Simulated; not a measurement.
# Nudged elastic band run: B₁₀N₉

Input:

```yaml
crystal:
  lattice:
    - [7.53, 0.0, 0.0]
    - [-3.765, 6.521171, 0.0]
    - [0.0, 0.0, 11.0]
  atoms:
    - { symbol: B, position: [-0.00327698, 0.00482172, 0.08464857] }
    - { symbol: "N", position: [0.21608155, 0.11252161, 0.09090139] }
    - { symbol: B, position: [-0.00329627, 0.33787348, 0.08469883] }
    - { symbol: "N", position: [0.21608094, 0.44952949, 0.09098062] }
    - { symbol: B, position: [-0.00335744, 0.67130834, 0.08042218] }
    - { symbol: "N", position: [0.21815835, 0.78205459, 0.08106403] }
    - { symbol: B, position: [0.32743363, 0.00388842, 0.08707816] }
    - { symbol: "N", position: [0.55155923, 0.11565356, 0.08947916] }
    - { symbol: B, position: [0.31956184, 0.33275632, 0.11965751], spin: 0.06 }
    - { symbol: "N", position: [0.55701899, 0.45148984, 0.10585156] }
    - { symbol: B, position: [0.32744402, 0.66951893, 0.08717969] }
    - { symbol: "N", position: [0.55156136, 0.7818827, 0.08948088] }
    - { symbol: B, position: [0.66329792, 0.00464117, 0.08780556] }
    - { symbol: "N", position: [0.88430206, 0.11514225, 0.08658033] }
    - { symbol: B, position: [0.66694499, 0.33580683, 0.08910297] }
    - { symbol: "N", position: [0.88535149, 0.44891147, 0.07999734] }
    - { symbol: B, position: [0.66696139, 0.67714313, 0.08901285] }
    - { symbol: "N", position: [0.88535795, 0.78243321, 0.07996086] }
    - { symbol: B, position: [0.48680128, 0.41612815, 0.2479158], spin: 0.19 }
magnetization:
  spin_polarized: true
basis:
  ecutwfc: 420.0
kpoints:
  mp_grid: { grid: [2, 2, 1] }
hamiltonian:
  xc: pbe
scf:
  occupations: { method: gaussian, width: 0.05 }
  lower_state_search: "off"
neb:
  images: 3
  f_tol: 0.05
  initial_path: linear
  max_iterations: 13
  optimiser: lbfgs
  final_atoms:
    - { symbol: B, position: [0.00029473, 0.01047648, 0.08901285] }
    - { symbol: "N", position: [0.21869129, 0.11576656, 0.07996086] }
    - { symbol: B, position: [-0.00336874, 0.33797452, 0.08780556] }
    - { symbol: "N", position: [0.2176354, 0.4484756, 0.08658033] }
    - { symbol: B, position: [0.00027833, 0.66914018, 0.08910297] }
    - { symbol: "N", position: [0.21868483, 0.78224482, 0.07999734] }
    - { symbol: B, position: [0.3299759, 0.00464169, 0.08042218] }
    - { symbol: "N", position: [0.55149169, 0.11538794, 0.08106403] }
    - { symbol: B, position: [0.33005636, 0.33815507, 0.08464857] }
    - { symbol: "N", position: [0.54941489, 0.44585496, 0.09090139] }
    - { symbol: B, position: [0.33003707, 0.67120683, 0.08469883] }
    - { symbol: "N", position: [0.54941428, 0.78286284, 0.09098062] }
    - { symbol: B, position: [0.66077736, 0.00285228, 0.08717969] }
    - { symbol: "N", position: [0.8848947, 0.11521605, 0.08948088] }
    - { symbol: B, position: [0.66076697, 0.33722177, 0.08707816] }
    - { symbol: "N", position: [0.88489257, 0.44898691, 0.08947916] }
    - { symbol: B, position: [0.65289518, 0.66608967, 0.11965751] }
    - { symbol: "N", position: [0.89035233, 0.78482319, 0.10585156] }
    - { symbol: B, position: [0.82013462, 0.7494615, 0.2479158] }
  order_check: false
```

Launched with:

```bash
$ dft run input.yaml --threads 2 --pin off --max-ram 5120MiB --backend cpu --events-out ev --progress --plain --runs-dir out
```

Output, in part (warnings, iteration lines):

```
NEB end point (image 0): max|allowed force component| = 1.460e-2 eV/Å (the criterion of neb.relax_end_points is 1.000e-2)
NEB end point (image 4): max|allowed force component| = 1.461e-2 eV/Å (the criterion of neb.relax_end_points is 1.000e-2)
NEB iter   1: max|band force component| = 2.511e0 eV/Å  barrier→ = 0.5739 eV  barrier← = 0.5739 eV  Δτ_max = 0.0388 Å  (82 SCF iters)
NEB iter   2: max|band force component| = 1.507e0 eV/Å  barrier→ = 0.4055 eV  barrier← = 0.4055 eV  Δτ_max = 0.0431 Å  (37 SCF iters)
NEB iter   3: max|band force component| = 9.783e-1 eV/Å  barrier→ = 0.3162 eV  barrier← = 0.3162 eV  Δτ_max = 0.0831 Å  (35 SCF iters)
NEB iter   4: max|band force component| = 4.948e-1 eV/Å  barrier→ = 0.2416 eV  barrier← = 0.2416 eV  CI = image 3  Δτ_max = 0.0081 Å  (37 SCF iters)
NEB iter   5: max|band force component| = 4.531e-1 eV/Å  barrier→ = 0.2372 eV  barrier← = 0.2372 eV  CI = image 3  Δτ_max = 0.0089 Å  (29 SCF iters)
NEB iter   6: max|band force component| = 4.211e-1 eV/Å  barrier→ = 0.2359 eV  barrier← = 0.2359 eV  CI = image 3  Δτ_max = 0.0558 Å  (28 SCF iters)
NEB iter   7: max|band force component| = 2.757e-1 eV/Å  barrier→ = 0.2400 eV  barrier← = 0.2400 eV  CI = image 3  Δτ_max = 0.0577 Å  (33 SCF iters)
NEB iter   8: max|band force component| = 7.064e-1 eV/Å  barrier→ = 0.2572 eV  barrier← = 0.2572 eV  CI = image 3  Δτ_max = 0.0104 Å  (36 SCF iters)
NEB iter   9: max|band force component| = 3.073e-1 eV/Å  barrier→ = 0.2498 eV  barrier← = 0.2498 eV  CI = image 3  Δτ_max = 0.0055 Å  (28 SCF iters)
NEB iter  10: max|band force component| = 2.805e-1 eV/Å  barrier→ = 0.2489 eV  barrier← = 0.2489 eV  CI = image 3  Δτ_max = 0.0373 Å  (29 SCF iters)
NEB iter  11: max|band force component| = 2.158e-1 eV/Å  barrier→ = 0.2497 eV  barrier← = 0.2497 eV  CI = image 3  Δτ_max = 0.0362 Å  (35 SCF iters)
NEB iter  12: max|band force component| = 2.246e-1 eV/Å  barrier→ = 0.2537 eV  barrier← = 0.2537 eV  CI = image 3  Δτ_max = 0.0037 Å  (35 SCF iters)
NEB iter  13: max|band force component| = 2.101e-1 eV/Å  barrier→ = 0.2530 eV  barrier← = 0.2530 eV  CI = image 3  Δτ_max = 0.0043 Å  (25 SCF iters)
Error: NEB band did not converge after 13 iterations: max|band force component| = 2.10e-1 eV/Å (threshold 5.0e-2); raise `neb.max_iterations` in a new run, which can start from the last band evaluated (`neb.initial_path`, with `crystal.atoms` and `neb.final_atoms` set to its first and last images), …
```

It did not converge within its limit. The band didn't meet its force threshold, so its energies are provisional: the largest band force was still 0.21 eV/Å, and over the last iterations the top stayed at 0.25 eV. Limits of this set-up: coarse k mesh, slab without dipole correction.

Final band (atoms are numbered from 1 in the order of the input):

```
image  path coordinate (Å)  energy (eV)  B9–B19 (Å)  N10–B19 (Å)  B17–B19 (Å)
    0                 0.00        0.000        1.78         1.63         2.47
    1                 0.72        0.057        2.23         1.61         1.83
    2                 1.39        0.127        2.80         1.88         1.85
    3                 2.03        0.253        3.33         2.36         1.89
    4                 2.85        0.000        3.87         2.78         1.78
```

Run time: 19 min on 2 CPU threads of a shared host.
